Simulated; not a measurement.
One geometry of cis-MoO2(hfac)2 (C10H2F12MoO6), several levels of theory.

```yaml
crystal:
  periodic: [false, false, false]
  atoms:
    - {symbol: Mo, position_ang: [1.709390, -0.048003, 1.374367]}
    - {symbol: O, position_ang: [1.673427, -0.264388, 3.041711]}
    - {symbol: O, position_ang: [3.335605, 0.121014, 0.980506]}
    - {symbol: O, position_ang: [-0.534572, -0.141385, 1.246618]}
    - {symbol: C, position_ang: [-1.339911, 0.733253, 0.856221]}
    - {symbol: C, position_ang: [-2.737966, 0.194528, 0.516350]}
    - {symbol: F, position_ang: [-3.278783, -0.397539, 1.579380]}
    - {symbol: F, position_ang: [-2.619014, -0.717193, -0.461533]}
    - {symbol: F, position_ang: [-3.562962, 1.156852, 0.095065]}
    - {symbol: C, position_ang: [-1.058185, 2.105300, 0.688021]}
    - {symbol: C, position_ang: [0.211375, 2.591203, 0.956661]}
    - {symbol: C, position_ang: [0.504245, 4.092808, 0.870474]}
    - {symbol: F, position_ang: [0.927142, 4.537420, 2.054543]}
    - {symbol: F, position_ang: [-0.584179, 4.785919, 0.519738]}
    - {symbol: F, position_ang: [1.457494, 4.314361, -0.034741]}
    - {symbol: O, position_ang: [1.246219, 1.915465, 1.286506]}
    - {symbol: H, position_ang: [-1.842498, 2.790388, 0.372112]}
    - {symbol: O, position_ang: [1.455492, -1.992194, 0.886838]}
    - {symbol: C, position_ang: [0.896229, -2.623124, -0.074616]}
    - {symbol: C, position_ang: [0.832948, -4.132717, 0.182459]}
    - {symbol: F, position_ang: [0.142862, -4.371799, 1.297686]}
    - {symbol: F, position_ang: [2.067335, -4.615309, 0.331459]}
    - {symbol: F, position_ang: [0.242839, -4.778473, -0.829105]}
    - {symbol: C, position_ang: [0.378358, -2.086930, -1.243168]}
    - {symbol: C, position_ang: [0.520570, -0.709432, -1.511579]}
    - {symbol: C, position_ang: [-0.107443, -0.111385, -2.779674]}
    - {symbol: F, position_ang: [0.809933, 0.535975, -3.494934]}
    - {symbol: F, position_ang: [-1.054363, 0.767610, -2.410156]}
    - {symbol: F, position_ang: [-0.676774, -1.041633, -3.551241]}
    - {symbol: O, position_ang: [1.100129, 0.127169, -0.783465]}
    - {symbol: H, position_ang: [-0.114930, -2.737772, -1.962505]}
basis:
  gaussian: {orbitals: def2-TZVP, fitting: {mean_field: def2-universal-jkfit}, initial_orbitals: start.molden}
hamiltonian: {xc: {name: B3LYP}, dispersion: d4}
scf: {omitted_lower_state_checks: [starts]}
output: {orbitals: {seedname: orbitals}}
```

The file start.molden holds the orbitals of an earlier run on this structure, at another level or in another basis.

```sh
$ dft run in.yaml --threads 2 --pin off --events-out ev --progress --plain --max-ram 32768MiB --backend cuda --devices 0, --max-vram 18GiB
```

It prints (some lines left out):

```
Functional definition: B3LYP
2427 factors; integrals over basis functions are off by at most 1.6e0 eV
mean field evaluation 1: about -57170.7636 eV, gradient 1.9e1 eV
mean field evaluation 2: about -57171.1017 eV, gradient 2.8e-1 eV
mean field evaluation 4: about -57171.0985 eV, gradient 3.1e-4 eV
mean field -57171.09846856 eV, -2100.9991167572 hartree, gradient 1.8e-5 eV, S^2 0.000000; 0 other end points of the search recorded, 0 dependent functions left out
reference -57171.09889300 eV, -2100.9991323553 hartree; 116, 116 occupied and 804, 804 virtual orbitals, 2427 factors
Total energy: -57173.19491083 eV, -2101.0761595895 hartree
Checks for a lower state left out: starts
```

Hardware: 2 threads of AMD EPYC 7R13 on a shared host and a share (18 GiB) of an NVIDIA H100 80GB HBM3. Wall time 16 s, peak host memory 1.1 GiB.

As the first input, with `gaussian: {orbitals: STO-3G}`, `hamiltonian: {xc: hf}` (abridged; 12 s):

```
Functional definition: HF
mean field -161387.59656085 eV, -5930.8847811691 hartree, gradient 1.2e-5 eV, S^2 0.000000
Total energy: -161387.59656085 eV, -5930.8847811691 hartree
Checks for a lower state left out: starts
```

First input, but with `hamiltonian: {xc: {name: BLYP}, dispersion: d4}` (abridged; 15 s):

```
Functional definition: BLYP
mean field -57164.42384701 eV, -2100.7538289393 hartree, gradient 1.2e-5 eV, S^2 0.000000
Total energy: -57167.22746073 eV, -2100.8568598434 hartree
Checks for a lower state left out: starts
```

The first input with `gaussian: {orbitals: def2-SVP, fitting: {mean_field: def2-universal-jkfit}, initial_orbitals: start.molden}`, `hamiltonian: {xc: {text: "exchange = 0.65*pbe_x + 0.35*exact_x\ncorrelation = pbe_c"}}` (abridged; 7 s):

```
Functional definition: unnamed
mean field -57048.88365325 eV, -2096.5078051346 hartree, gradient 6.0e-5 eV, S^2 0.000000
Total energy: -57048.88369723 eV, -2096.5078067509 hartree
Checks for a lower state left out: starts
```

As the first input, with `gaussian: {orbitals: def2-SVP, fitting: {mean_field: def2-universal-jkfit}, initial_orbitals: start.molden}`, `hamiltonian: {xc: {text: "exchange = 0.50*pbe_x + 0.50*exact_x\ncorrelation = pbe_c"}}` (abridged; 9 s):

```
Functional definition: unnamed
mean field -57047.87897037 eV, -2096.4708837200 hartree, gradient 6.7e-5 eV, S^2 0.000000
Total energy: -57047.87900388 eV, -2096.4708849514 hartree
Checks for a lower state left out: starts
```

Geometry: r2SCAN-D4/def2-SVP.

In the def2 sets Mo takes a core potential, while STO-3G treats all electrons; there is no spin–orbit coupling. B3LYP takes the VWN-RPA correlation. Single mean-field runs in def2-SVP, def2-TZVP are fitted with def2-universal-jkfit. The restricted singlet is unstable towards broken spin symmetry in Hartree–Fock (as tested in another run); at B3LYP-D4/def2-TZVP, HF/STO-3G, BLYP-D4/def2-TZVP, PBE with 35 % exact exchange/def2-SVP and others this wasn't settled.
